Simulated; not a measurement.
Results of a calculation; reference values are marked as such.
Species: Er29+. Configuration: [Kr] 4d3 (the NIST ground configuration).

Level of theory: Dirac Kohn-Sham, PBE, spin-unpolarised, spherical densities, finite nucleus; open shells fill j = l - 1/2 first; Fermi nuclear charge, rms radius 5.2516 fm (a radial shooting solver on a logarithmic mesh with Libxc functionals).

Energy parts (Ry):
| part | energy |
|---|---|
| total | -25354.6086 |
| kinetic | 28076.0210 |
| electron-nucleus | -59587.5736 |
| Hartree | 6633.9311 |
| exchange-correlation | -476.9872 |

Orbitals (lengths in bohr, moments of r in powers of bohr; r(max) is where P^2 peaks; r(90%) holds 90 % of the orbital's charge):
| orbital | occ. | eigenvalue (Ry) | r(90%) | r(max) | small-component weight |
|---|---|---|---|---|---|
| 1s1/2 | 2 | -4288.114 | 0.0369 | 0.01286 | 6.48e-02 |
| 2s1/2 | 2 | -784.4298 | 0.134 | 0.07341 | 1.45e-02 |
| 2p1/2 | 2 | -750.9261 | 0.118 | 0.05513 | 1.45e-02 |
| 2p3/2 | 4 | -683.5324 | 0.128 | 0.06134 | 1.33e-02 |
| 3s1/2 | 2 | -233.9694 | 0.328 | 0.2067 | 4.73e-03 |
| 3p1/2 | 2 | -219.3998 | 0.319 | 0.1943 | 4.67e-03 |
| 3p3/2 | 4 | -204.9897 | 0.338 | 0.2070 | 4.35e-03 |
| 3d3/2 | 4 | -180.2966 | 0.309 | 0.1633 | 4.22e-03 |
| 3d5/2 | 6 | -177.1320 | 0.314 | 0.1668 | 4.12e-03 |
| 4s1/2 | 2 | -98.91187 | 0.662 | 0.4534 | 1.85e-03 |
| 4p1/2 | 2 | -92.84639 | 0.668 | 0.4515 | 1.79e-03 |
| 4p3/2 | 4 | -88.70342 | 0.697 | 0.4733 | 1.69e-03 |
| 4d3/2 | 3 | -78.72903 | 0.705 | 0.4614 | 1.57e-03 |
| 4d5/2 | 0 | -77.85622 | 0.713 | 0.4676 | 1.55e-03 |
| 5s1/2 | 0 | -53.99474 | 1.14 | 0.8408 | 9.14e-04 |
| 5p1/2 | 0 | -51.23803 | 1.17 | 0.8544 | 8.85e-04 |
| 5p3/2 | 0 | -49.58374 | 1.21 | 0.8854 | 8.51e-04 |

The highest occupied level is 4d3/2 at -1071.2 eV. Summed over all electrons, <r^2> = 3.850 bohr^2, which gives a Langevin (diamagnetic) susceptibility term of -3.05 x 10^-6 cm^3/mol. The density falls to 0.001 e/bohr^3 at r = 1.25 bohr.

Timing: the calculation behind this took 0.09 s on one thread (processor not recorded).
